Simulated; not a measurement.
Reactions of `F[Si](Cl)(Cl)I`.

Gas-phase electronic energies from the program, PBE0-D4/def2-TZVP geometries. CCSD(T)/CBS adds triple-zeta CCSD(T) − MP2 to the extrapolated MP2 energy (def2 sets, frozen cores). This one scheme is used for every species. Elements past krypton have def2 core potentials. For I outer-core shells are correlated without core-valence functions, which leaves a few kJ/mol of doubt a bond. One conformer a species, not always the lowest.

Q: Order these by ΔE at CCSD(T)/CBS, lowest first. (Estimate.)
A. `F[Si](Cl)(Cl)I` + `CC(=O)O` → `CC(=O)O[Si](F)(Cl)Cl` + HI
B. `F[Si](Cl)(Cl)I` + HCl → `Cl[Si](Cl)(Cl)I` + H–F
C. `F[Si](Cl)(Cl)I` + CH₃OH → `CO[Si](F)(Cl)Cl` + HI
D. `F[Si](Cl)(Cl)I` + `CSC` → `CS[Si](F)(Cl)Cl` + `CI`
E. `F[Si](Cl)(Cl)I` → `Cl[Si]Cl` + `FI`
F. `F[Si](Cl)(Cl)I` → `ClI` + `F[Si]Cl`
G. `F[Si](Cl)(Cl)I` + CH₄ → `C[Si](Cl)(Cl)I` + H–F
H. `F[Si](Cl)(Cl)I` + H₂ → `F[SiH](Cl)I` + HCl

A: C (-9.6 kcal/mol), A (-3.0 kcal/mol), D (+2.3 kcal/mol), B (+10.6 kcal/mol), H (+17.4 kcal/mol), G (+29.0 kcal/mol), F (+93.7 kcal/mol), E (+125.0 kcal/mol).

Largest T1 diagnostic: 0.015, for `CC(=O)O`.

Wall-clock times of runs on species here: PBE0-D4/def2-TZVP vibrational analysis (20 runs), 0.15 s to 2.9 min each. They ran on 2 to 4 threads of various AMD EPYC, Arm Neoverse and Intel Xeon processors (where recorded), plus one NVIDIA H100 GPU for one of the runs. Some shared hosts and GPUs; development build.
